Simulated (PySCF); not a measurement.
Compound: CH5BBrN.
Cartesian coordinates in Å at the PBE0-D3(BJ)/def2-SVP level; atoms count from 1:
```xyz
9
CH5BBrN angstrom
C     -1.117   -0.240    0.363
B      0.238    0.425   -0.061
N      1.364   -0.281   -0.470
Br     0.384    2.371   -0.026
H     -1.096   -1.339    0.308
H     -1.380    0.051    1.393
H     -1.936    0.124   -0.277
H      2.229    0.167   -0.740
H      1.379   -1.291   -0.516
```

The closed-shell ground state was solved at several levels (PySCF, density fitting, gas phase). The calculation is non-relativistic and has no spin–orbit coupling, an omission that weighs most on bromine.

```csv
level,basis functions,total energy (Eh),HOMO (eV),LUMO (eV),gap (eV),dipole (D)
KT3/pcSseg-2,241,-2706.1547,-6.72,-0.56,6.16,2.68
B3LYP/pcSseg-2,241,-2695.1122,-7.65,0.03,7.68,2.78
HF/pcSseg-2,241,-2692.5048,-10.89,2.47,13.36,2.91
mPW1PW91/pcSseg-2,241,-2695.2317,-7.93,0.35,8.28,2.80
PBE0/aug-cc-pVDZ,150,-2694.5187,-7.91,-0.31,7.60,2.81
PBE0/cc-pVTZ,203,-2694.6178,-7.87,0.54,8.41,2.85
B97-D/pcSseg-2,241,-2696.3111,-6.59,-0.37,6.22,2.77
OPBE/pcSseg-2,241,-2695.7571,-6.63,-0.41,6.22,2.76
PBE0/def2-TZVP,171,-2694.5732,-7.88,0.50,8.38,2.80
KT2/pcSseg-2,241,-2706.9002,-6.72,-0.56,6.16,2.70
PBE0/pcSseg-2,241,-2694.6210,-7.91,0.36,8.27,2.80
PBE0/STO-3G,38,-2664.9637,-4.73,3.89,8.62,2.89
LDA/pcSseg-2,241,-2690.4226,-6.77,-0.78,5.99,2.80
```

What might LC-wPBE/pcSseg-2 (241 basis functions) give for the same quantities?

Total energy -2694.6423 Eh, HOMO -10.65 eV, LUMO 2.18 eV, gap 12.83 eV, dipole 2.86 D.

Over all these levels, which gives the widest orbital gap and which the narrowest?

HF/pcSseg-2 (Hartree–Fock, all exact exchange) has the widest, 13.36 eV, and LDA/pcSseg-2 (LDA) the narrowest, 5.99 eV. The two share the basis. From the narrowest to the widest the HOMO moves by -4.12 eV and the LUMO by +3.25 eV.

How much does the basis alone move the frontier levels among the 5 PBE0 rows?

The HOMO by 3.18 eV and the LUMO by 4.20 eV. By rising basis size (HOMO, LUMO in eV): STO-3G -4.73, 3.89; aug-cc-pVDZ -7.91, -0.31; def2-TZVP -7.88, 0.50; cc-pVTZ -7.87, 0.54; pcSseg-2 -7.91, 0.36.

In the pcSseg-2 basis, how does the gap go with the fixed share of exact exchange?

LDA (0 %) 5.99 eV; KT3 (0 %) 6.16 eV; KT2 (0 %) 6.16 eV; B97-D (0 %) 6.22 eV; OPBE (0 %) 6.22 eV; B3LYP (20 %) 7.68 eV; PBE0 (25 %) 8.27 eV; mPW1PW91 (25 %) 8.28 eV; HF (100 %) 13.36 eV. Each rise in the share widens the gap here.

How far do the dipole and the HOMO energy spread over the levels?

The dipole runs from 2.68 to 2.91 D (mean 2.80 D) and the HOMO from -10.89 to -4.73 eV.

B97-D is run here without its empirical dispersion term; that term would change no orbital, density or response property at a fixed geometry.

Timing: 14 timed runs behind this (inputs of 9 atoms) took 2.6 to 41 s of wall time each (median 26 s), on one thread of Arm Neoverse V1. For example: PBE0/STO-3G NMR shielding, 2.6 s; PBE0/aug-cc-pVDZ NMR shielding, 18 s; PBE0/pcSseg-2 NMR shielding, 24 s; B3LYP/pcSseg-2 NMR shielding, 30 s; KT3/pcSseg-2 NMR shielding, 33 s; LC-wPBE/pcSseg-2 NMR shielding, 41 s. This isn't a like-for-like benchmark. The hosts were shared, so the times are rough.
